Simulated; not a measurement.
A set of 12 reactions (redistribution), with CCSD(T)/CBS values in kJ/mol:

| reaction | ΔE |
| --- | --- |
| `[NH2][Mo]([NH2])(=[O])=[S]` + `[CH3][Al]([NH2])[OH]` → `[NH2][Mo](=[O])([OH])=[S]` + `[CH3][Al]([NH2])[NH2]` | 23.5 |
| `[SH][AlH][SH]` + `SBCl` → `[AlH2][SH]` + `SB(S)Cl` | 54.9 |
| `[SiH3][SnH]([Cl])[Cl]` + `CBC` → `[Cl][SnH2][Cl]` + `CB(C)[SiH3]` | 57.8 |
| `[NH2][Ta]([NH2])([OH])=[S]` + `OCBF` → `[NH2][Ta]([OH])([OH])=[S]` + `NCBF` | -67.1 |
| `C#[C][Ti]([F])([F])[F]` + `FC(F)(F)C[O][GaH2]` → `FC(F)(F)C[O][Ti]([F])([F])[F]` + `C#[C][GaH2]` | -77.1 |
| `[CH3][Ge]([F])([F])[AlH2]` + `CNBO` → `OB[NH][AlH2]` + `[CH3][Ge]([CH3])([F])[F]` | -150.9 |
| `[SH][GeH]([Cl])[Cl]` + `[CH3][In]([SH])[Cl]` → `[SH][Ge]([Cl])([Cl])[Cl]` + `[CH3][InH][SH]` | 65.3 |
| `[MgH][Cl]` + `BO[SiH2]S` → `[SH][Mg][Cl]` + `BO[SiH3]` | -65.4 |
| `[SH][GeH]([Cl])[Cl]` + `O[SiH2][SiH2]Cl` → `[SH][GeH2][Cl]` + `O[SiH2][SiH](Cl)Cl` | -28.7 |
| `C[B]([SiH3])[SnH3]` + GeH₄ → `CB[SiH3]` + `[GeH3][SnH3]` | -44.2 |
| `C[SiH2][SiH2]F` + `O[SiH2][Si](F)(Cl)Cl` → `C[SiH](F)[SiH2]F` + `O[SiH2][SiH](Cl)Cl` | 11.3 |
| `[MgH2]` + `[SiH3][O][GeH2][SiH3]` → `[MgH][O][SiH3]` + `[SiH3][GeH3]` | -135.8 |

Isolated molecules relaxed with PBE0-D4/def2-TZVP; ΔE leaves out vibrations. CCSD(T)/CBS is the MP2 limit (def2-TZVPP, def2-QZVPP) plus CCSD(T) − MP2 in def2-TZVPP, frozen cores. This one scheme is used for every species. DFT in def2-TZVPP. B3LYP here is the variant with VWN-RPA as its local correlation; programs differ in this. def2 core potentials past Kr. For Ga, Ge, In, Mg, Mo, Sn, Ta, Ti outer-core shells are correlated without core-valence functions, which leaves a few kJ/mol of doubt a bond. Scalar relativity is left out up to krypton. One conformer a species, not always the lowest.

Problem. Give the mean, mean absolute and largest difference (level minus CCSD(T)/CBS, kJ/mol) for: PBE-D4, r2SCAN-D4, B3LYP-D4, ωB97M-V, B2PLYP, PBE, B3LYP, SCS-MP2/def2-TZVPP, CCSD/def2-TZVPP, HF/def2-QZVPP, MP2/def2-QZVPP, HF/CBS(def2), MP2/CBS(def2), CCSD/CBS(def2). (An estimate is asked.)

Solution. The program gave:
| level | mean | mean absolute | largest |
| --- | --- | --- | --- |
| PBE-D4 | 2.4 | 6.7 | 24.2 |
| r2SCAN-D4 | -0.3 | 3.0 | -5.5 |
| B3LYP-D4 | 1.7 | 4.2 | 13.3 |
| ωB97M-V | 0.2 | 3.8 | 10.4 |
| B2PLYP | 0.0 | 2.0 | -5.9 |
| PBE | 1.8 | 5.7 | 26.3 |
| B3LYP | 0.8 | 3.5 | 16.8 |
| SCS-MP2/def2-TZVPP | -0.2 | 2.3 | 7.3 |
| CCSD/def2-TZVPP | 0.3 | 2.3 | 7.5 |
| HF/def2-QZVPP | 0.3 | 6.4 | -13.5 |
| MP2/def2-QZVPP | -1.4 | 2.6 | -11.2 |
| HF/CBS(def2) | 0.3 | 6.4 | -13.5 |
| MP2/CBS(def2) | -1.5 | 3.0 | -10.2 |
| CCSD/CBS(def2) | -0.2 | 1.3 | -2.7 |

The largest T1 diagnostic in the set is 0.025, for `[NH2][Mo](=[O])([OH])=[S]` (customary mark 0.02).

CCSD(T)/CBS is a level of theory with its own doubt, and the functionals carry their triple-zeta basis error, so these figures describe this set and don't rank the functionals.

Wall times of runs on species here (3 to 13 atoms): PBE-D4/def2-TZVPP single point (46 runs), 0.4 to 6 s each on 2 to 4 threads, plus one NVIDIA H100 GPU for one of the runs; B3LYP-D4/def2-TZVPP single point (46 runs), 0.51 to 12 s each on 2 to 4 threads, plus one NVIDIA H100 GPU for one of the runs; B97M-V/def2-TZVPP single point (43 runs), 1.1 to 16 s each on 2 to 4 threads, plus one NVIDIA H100 GPU for one of the runs; CCSD(T)/def2-QZVPP single point (8 runs), 3.8 s to 5.5 min each on 2 threads, plus one NVIDIA H100 GPU for 3 of the runs; PBE0-D4/def2-TZVP relaxation (46 runs), 1.1 s to 2 min each on 2 to 4 threads, plus one NVIDIA H100 GPU for 4 of the runs; PBE0-D4/def2-TZVP vibrational analysis (43 runs), 3.1 s to 4.6 min each on 2 to 4 threads, plus one NVIDIA H100 GPU for 4 of the runs. They ran on various AMD EPYC, Arm Neoverse and Intel Xeon processors (where recorded). Some hosts and some GPUs were shared, and the program was a development build.
